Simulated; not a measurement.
## A geometry optimisation of CH4AlGaO with PBE0-D3(BJ)/def2-SVP

The starting geometry of this gas-phase singlet was optimised with GFN2-xTB.

```xyz
8

C     1.1083   -0.0432    0.2130
Al   -0.7069    1.2643   -0.1946
Ga    2.7935    1.0908    1.0262
O     0.8888    1.4585    0.4127
H    -1.8449    1.1149    0.8262
H    -0.9479    1.5881   -1.6766
H     0.9329   -0.2734   -0.8561
H     0.3377   -0.5806    0.7986
```

Where would you expect an optimisation with PBE0-D3(BJ)/def2-SVP to take it?

A bond breaks, giving a structure given below by its coordinates. Distances that change by over a tenth: C1–Al2 (2.27 → 1.95 Å), Al2–O4 (1.72 → 1.93 Å). Contacts that open: C1–Ga3 (2.19 → 3.05 Å).

The energy falls by 0.57 eV over 25 steps:

| step | E − E(last) (eV) |
| --- | --- |
| 1 | 0.571 |
| 4 | 0.347 |
| 6 | 0.336 |
| 9 | 0.205 |
| 12 | 0.027 |
| 14 | 0.009 |
| 17 | 0.003 |
| 20 | 0.001 |
| 22 | 0.000 |
| 25 | 0.000 |

Final geometry (Å):

```xyz
8

C     0.5761   -0.2215   -0.0125
Al   -0.7880    1.1581   -0.2432
Ga    2.6690    1.7035    1.0979
O     1.0292    1.1479    0.4061
H    -1.8313    1.4215    0.9322
H    -0.9072    1.9040   -1.6465
H     1.2084   -0.5895   -0.8336
H     0.6054   -0.9044    0.8490
```

No frequencies were run, so the end isn't proven a minimum. Run with an electronic-structure code, 47 s on 2 threads of Arm Neoverse V2 (shared host).
